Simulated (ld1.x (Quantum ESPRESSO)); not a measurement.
thorium (Th): TM pseudisation with PBE, scalar-relativistic reference atom.

The input file (ld1.x (Quantum ESPRESSO) 7.5):

```
&input
   title='Th', zed=90., rel=1, dft='PBE', iswitch=3,
   config='[Rn] 5f0 6d3 7s1 7p0',
   nld=4, rlderiv=4.30, eminld=-5.0, emaxld=5.0, deld=0.02
 /
 &inputp
   pseudotype=2, tm=.true., lloc=0,
   nlcc=.false.,
   file_pseudopw='Th.UPF', file_wfcaegen='ae.wfc', file_wfcncgen='nc.wfc', file_beta='beta', file_chi='chi'
 /
4
6P  2  1   6.00   0.00  3.00  3.00  0.0
6D  3  2   3.00   0.00  3.95  3.95  0.0
5F  4  3   0.00   0.00  2.00  2.00  0.0
6S  1  0   2.00   0.00  2.15  2.15  0.0
 &test
   configts(1)='5f0 6s2 6p6 6d3 7s1 7p0'
 /
```

Command:

```bash
ld1.x < Th.in > Th.out
```

Resulting log (shortened: banner, matrices, multipoles, cross overlaps and the repeated all-electron block are left out):

```
[... start of the log left out ...]
     --------------------- Generating NC pseudopotential ---------------------

      Generating local pot.: lloc=0, matching radius rcloc =   2.1500

      Wfc   6P  rcut= 3.005  Using Troullier-Martins method

      Wfc   6D  rcut= 3.956  Using Troullier-Martins method

      Wfc   5F  rcut= 2.014  Using Troullier-Martins method

     ------------------- End of pseudopotential generation -------------------

     Computing logarithmic derivative in   4.29074

       Warning: n=2, l=1 expected 0 nodes, found 1
       Setting wfc to zero for this iteration
       (This warning will only be printed once per wavefunction)

       Warning: n=3, l=2 expected 0 nodes, found 1
       Setting wfc to zero for this iteration
       (This warning will only be printed once per wavefunction)

       Warning: n=1, l=0 expected 0 nodes, found 1
       Setting wfc to zero for this iteration
       (This warning will only be printed once per wavefunction)

       Warning: n=2, l=0 expected 1 nodes, found 0
       Setting wfc to zero for this iteration
       (This warning will only be printed once per wavefunction)

 %%%%%%%%%%%%%%%%%%%%%%%%%%%%%%%%%%%%%%%%%%%%%%%%%%%%%%%%%%%%%%%%%%%%%%%%%%%%%%
     Error in routine run_pseudo (1):
     Errors in PS-KS equation
 %%%%%%%%%%%%%%%%%%%%%%%%%%%%%%%%%%%%%%%%%%%%%%%%%%%%%%%%%%%%%%%%%%%%%%%%%%%%%%

     stopping ...
```

The run stopped because the pseudo-atom solver did not find the valence states with the expected number of nodes, which is the usual sign of a ghost state.

The run took about 0.85 s on one core of a shared server CPU.
